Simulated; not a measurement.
anisole (C7H8O), singlet, at a GFN2-xTB geometry. Base run: MP2/6-31G.

Here is a job for the program.
Input:
```yaml
crystal:
  periodic: [false, false, false]
  atoms:
    - {symbol: C, position_ang: [-2.76564113, 0.24474505, -0.12444023]}
    - {symbol: O, position_ang: [-1.68690838, -0.46492555, -0.68070261]}
    - {symbol: C, position_ang: [-0.42665754, -0.18687962, -0.24039320]}
    - {symbol: C, position_ang: [0.59851766, -0.92608697, -0.83281670]}
    - {symbol: C, position_ang: [1.91010832, -0.72287747, -0.45941363]}
    - {symbol: C, position_ang: [2.22421125, 0.21857305, 0.50911986]}
    - {symbol: C, position_ang: [1.21089744, 0.95130888, 1.09673826]}
    - {symbol: C, position_ang: [-0.11137104, 0.75662985, 0.73032410]}
    - {symbol: H, position_ang: [-3.65698679, -0.13812627, -0.61922429]}
    - {symbol: H, position_ang: [-2.84912455, 0.07153434, 0.95364028]}
    - {symbol: H, position_ang: [-2.68159491, 1.31998645, -0.31423270]}
    - {symbol: H, position_ang: [0.33508288, -1.65380074, -1.58419238]}
    - {symbol: H, position_ang: [2.69350327, -1.30170750, -0.92586391]}
    - {symbol: H, position_ang: [3.25103115, 0.37758850, 0.80137780]}
    - {symbol: H, position_ang: [1.44370153, 1.68750866, 1.85242260]}
    - {symbol: H, position_ang: [-0.88073533, 1.34394427, 1.20698272]}
basis:
  gaussian:
    orbitals: 6-31G
magnetization: {spin_polarized: false}
correlation: {method: mp2}
```

Variants of this job, named by their change:

```json
[
 {"change": "base", "ΔE vs base (kcal/mol)": "0.000", "SCF-reference <S^2>": "0.000"},
 {"change": "charge = 0; multiplicity = 5", "ΔE vs base (kcal/mol)": "229.8", "SCF-reference <S^2>": "6.032"},
 {"change": "charge = 1; multiplicity = 2", "ΔE vs base (kcal/mol)": "(withheld)", "SCF-reference <S^2>": "(withheld)"},
 {"change": "charge = 0; multiplicity = 3", "ΔE vs base (kcal/mol)": "121.4", "SCF-reference <S^2>": "2.337"},
 {"change": "charge = -1; multiplicity = 2", "ΔE vs base (kcal/mol)": "75.5", "SCF-reference <S^2>": "0.839"},
 {"change": "charge = 1; multiplicity = 4", "ΔE vs base (kcal/mol)": "302.9", "SCF-reference <S^2>": "3.908"},
 {"change": "charge = 2; multiplicity = 1", "ΔE vs base (kcal/mol)": "(withheld)", "SCF-reference <S^2>": "0.000"},
 {"change": "reference = unrestricted", "ΔE vs base (kcal/mol)": "16.77", "SCF-reference <S^2>": "0.411"}
]
```

Question: Some entries are withheld; supply them.

Answer: 
- charge = 1; multiplicity = 2, ΔE vs base (kcal/mol): 191.9
- charge = 1; multiplicity = 2, SCF-reference <S^2>: 1.029
- charge = 2; multiplicity = 1, ΔE vs base (kcal/mol): 507.3

All states are at the same geometry, so the differences are vertical. Another spin state of an ion may lie lower. Anions depend strongly on diffuse functions, and one that lies above the neutral species isn't bound at this level. A row whose <S^2> is well above S(S+1) is a mixture of spin states.
